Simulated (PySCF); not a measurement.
Isomers of [C6H11O2]- (charge -1), one GFN2-xTB conformer each. Single-point energies are computed at PBE0/pcSseg-1 (PySCF, gas phase, no added dispersion term), electronic only.

```tsv
SMILES	GFN2-xTB relative energy (kcal/mol)
CCC(CC)C(=O)[O-]	0.8
CCC(C)(C)C(=O)[O-]	0.0
```

Conformers: `[CH3:1][CH2:2][CH:3]([CH2:4][CH3:5])[C:6](=[O:7])[O-:8]` (charge -1) with C1–C2–C3–C4 -174°, C2–C3–C4–C5 174°, C2–C3–C6–O7 -120°; `[CH3:1][CH2:2][C:3]([CH3:4])([CH3:5])[C:6](=[O:7])[O-:8]` (charge -1) with C1–C2–C3–C4 179°, C2–C3–C6–O7 -70°.

Task: What does PBE0/pcSseg-1 give for the same structures?

Result: 
| SMILES | PBE0/pcSseg-1 E (Eh) | PBE0/pcSseg-1 (kcal/mol) | GFN2-xTB (kcal/mol) | point group |
| --- | --- | --- | --- | --- |
| CCC(C)(C)C(=O)[O-] | -385.29025 | 0.0 | 0.0 | C1 |
| CCC(CC)C(=O)[O-] | -385.28824 | 1.3 | 0.8 | Cs |

Both levels put the same isomer lowest. As drawn, the lower has a quaternary carbon, which the higher lacks. Neighbours under 5.0 kcal/mol apart (CCC(C)(C)C(=O)[O-] and CCC(CC)C(=O)[O-]) can change places with a better method, another conformer or zero-point energy.

Task: As an exercise, what shares would exp(−E/RT) give at 2000 K from these electronic energies alone (no entropy, no degeneracies)?

Result: RT = 3.974 kcal/mol: CCC(C)(C)C(=O)[O-] 57.9 %, CCC(CC)C(=O)[O-] 42.1 %.

Of two timed runs behind this (PBE0/pcSseg-1 NMR shielding; inputs of 19 atoms), the shorter took 22 s of wall time and the longer 24 s, on one thread of Intel Xeon 6975P-C (where recorded). Some hosts were shared, so the times are rough.
